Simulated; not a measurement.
The numbers below are computed, except where a source is named.
Effect of the nuclear size on neutral oganesson, [Rn] 5f14 6d10 7s2 7p6. Level of theory: Dirac Kohn-Sham, relativistic LDA (MacDonald-Vosko exchange, VWN5 correlation), spin-unpolarised, spherical densities, finite nucleus; Fermi nuclear charge, rms radius 6.14 fm (a radial shooting solver on a logarithmic mesh with Libxc functionals). The rms radius is varied about that value; shifts are against it.

\begin{tabular}{lrrrrrrrrr}
rms radius (fm) & total energy shift (eV) & density at nucleus (e/bohr^3) & 1s1/2 shift (meV) & 2s1/2 shift (meV) & 6s1/2 shift (meV) & 6p1/2 shift (meV) & 7s1/2 shift (meV) & 7p1/2 shift (meV) & 7p3/2 shift (meV) \\ \hline
5.2517 & -1340 & 7.024e+07 & -455000 & -105000 & -611 & -115 & -106 & -13.7 & 4.10 \\
5.6935 & -666 & 6.442e+07 & -227000 & -52100 & -304 & -57.3 & -53.0 & -6.83 & 2.05 \\
6.1352 & 0 & 5.947e+07 & 0.000 & 0.000 & 0.000 & 0.000 & 0.000 & 0.000 & 0.000 \\
6.4051 & 406 & 5.679e+07 & 138000 & 31700 & 185 & 35.0 & 32.2 & 4.17 & -1.25 \\
7.4481 & 1960 & 4.831e+07 & 670000 & 153000 & 893 & 170 & 155 & 20.3 & -6.07 \\
\end{tabular}

Slopes of the eigenvalues against <r^2> in GHz/fm^2, as finite differences over the two radii next to the reference (eigenvalue slopes, not the field-shift constants of lines): 1s1/2 1.03e+07, 2s1/2 2350000, 6s1/2 13700, 6p1/2 2590, 7s1/2 2390, 7p1/2 309, 7p3/2 -92.6.

Timing: 5 timed runs behind this took 0.21 s of wall time each, on one thread (processor not recorded).
